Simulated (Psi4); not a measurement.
Cl₂Fe (SMILES [Cl][Fe][Cl]), quintet, at a GFN2-xTB geometry (which is bent, whereas the real gas-phase molecule is linear and has no permanent dipole moment).

The Psi4 input:
```
memory 2 GB

molecule {
0 5
  Fe   -0.40815377    0.20857746   -0.36293014
  Cl    1.54992816    0.14750098   -0.93808064
  Cl   -0.92569298   -0.46650180    1.49315026
}

set basis 6-31g**
set reference uks
set scf_type pk
set puream true
set d_convergence 1e-8
set dft_radial_points 99
set dft_spherical_points 590

energy('r2scan')
print_variables()
```

Question: What does this run give for the total energy, nuclear repulsion energy, number of basis functions, dipole moment, <S^2>?

Answer: 
- total energy = -2183.9201 Eh
- nuclear repulsion energy = 272.5180 Eh
- number of basis functions = 70
- dipole moment = 3.96 D
- <S^2> = 6.023

These values belong to the state on which the SCF converged, which isn't shown to be the lowest.
